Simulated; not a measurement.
All-electron atom: Pa II in [Rn] 5f2 7s2.

Calculated with a radial shooting solver on a logarithmic mesh with Libxc functionals: Dirac Kohn-Sham, PBEsol, spin-unpolarised, spherical densities, point nucleus; open shells are shared between the two j in proportion to 2j + 1.

Energy parts (eV):
part                       energy
total                  -742736.02
kinetic                 906074.39
electron-nucleus      -1913247.12
Hartree                 277010.79
exchange-correlation    -12574.08

Orbitals (lengths in bohr, moments of r in powers of bohr; <r^-3> diverges for s and p1/2; r(max) is where P^2 peaks; r(90%) holds 90 % of the orbital's charge):
orbital      occ.  eigenvalue (eV)    r(max)  r(90%)   <1/r>  <r^-3>
1s1/2           2        -112764.8  0.008274  0.0256   120.6       -
2s1/2           2        -20977.54   0.04934  0.0908   30.40       -
2p1/2           2        -20217.44   0.03532  0.0788   30.29       -
2p3/2           4        -16591.73   0.04413  0.0922   22.50   33940
3s1/2           2        -5279.553    0.1392   0.221   11.07       -
3p1/2           2        -4935.119    0.1290   0.213   10.96       -
3p3/2           4        -4102.197    0.1465   0.238   8.900    8376
3d3/2           4        -3556.114    0.1128   0.213   8.805    1489
3d5/2           6        -3386.197    0.1174   0.220   8.385    1153
4s1/2           2        -1339.783    0.3101   0.467   4.739       -
4p1/2           2        -1185.385    0.3062   0.470   4.624       -
4p3/2           4        -969.3812    0.3405   0.521   3.915    2194
4d3/2           4        -723.2619    0.3284   0.531   3.734   364.8
4d5/2           6        -683.4385    0.3383   0.546   3.587   275.0
4f5/2           6        -360.1907    0.2886   0.559   3.315   67.24
4f7/2           8        -349.9249    0.2930   0.567   3.260   63.02
5s1/2           2        -300.4665    0.6471   0.964   2.092       -
5p1/2           2        -241.1578    0.6669    1.01   1.978       -
5p3/2           4        -190.7897    0.7391    1.13   1.717   509.5
5d3/2           4        -104.2732    0.8028    1.30   1.491   69.17
5d5/2           6         -96.8573    0.8268    1.34   1.437   51.41
5f5/2    0.857143          -9.8257     1.103    2.51  0.8780   5.030
5f7/2     1.14286          -9.1052     1.126    2.60  0.8535   4.563
6s1/2           2         -52.7695     1.385    2.14  0.8812       -
6p1/2           2         -35.7723     1.515    2.43  0.7790       -
6p3/2           4         -27.4774     1.707    2.77  0.6721   80.93
7s1/2           2          -9.7823     3.369    5.35  0.3360       -

The highest occupied level is 5f7/2 at -9.105 eV. The density falls to 0.001 e/bohr^3 at r = 5.03 bohr. Summed over all electrons, <r^2> = 85.10 bohr^2, which gives a Langevin (diamagnetic) susceptibility term of -67.4 x 10^-6 cm^3/mol. For comparison, the ionisation energy in NIST's Atomic Spectra Database is 11.9 eV (semi-empirical). In exact Kohn-Sham theory the highest level is minus the ionisation energy, but local and semilocal functionals leave it too shallow, through self-interaction and a potential that decays too fast; potentials with the right tail come closer.

Beside tabulated values, note that spin-unpolarised runs miss the spin-polarisation part of the exchange energy of open shells.

Time and hardware: the run behind this took 0.31 s (wall time) on one thread (processor not recorded).
